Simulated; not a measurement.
Kinetic energies: the exact non-interacting value of the Kohn-Sham orbitals and orbital-free approximations, in hartree. Species: Cr9+ [Ne] 3s2 3p3; Si4+ [Ne]; Tb4+ [Xe] 4f7; Rn [Rn]. Calculated with a radial shooting solver on a logarithmic mesh with Libxc functionals: non-relativistic Kohn-Sham, LDA (Slater exchange, Perdew-Wang correlation), spin-polarised, spherical densities, point nucleus. Every spin shell is full or empty, so the densities are truly spherical. Functionals are evaluated on that one density, not self-consistently.

functional         Cr9+     Si4+     Tb4+       Rn
exact           1010.97  283.795  11215.2  21854.7
Thomas-Fermi     941.51   262.48    10658    20872
von Weizsacker   561.99   181.87   4270.8   7544.4
TF + vW          1503.5   444.35    14929    28417
TF + vW/9        1004.0   282.69    11132    21710
TF + vW/5        1053.9   298.86    11512    22381
LC94             1011.2   284.47    11214    21862
APBEK            1012.3   284.81    11218    21867
revAPBEK         1015.4   285.94    11235    21896
Perdew 92        1004.1   282.73    11133    21712
Thakkar          1008.0   284.01    11132    21682
Pearson          996.35   279.06    11112    21679
LKT              1287.2   377.45    13151    25237
PG1              1232.9   360.37    12727    24489
DePristo-Kress   1010.5   284.38    11192    21813

Timing: 4 timed runs behind this needed 0.1 to 0.3 s of wall time each, on one thread (processor not recorded).
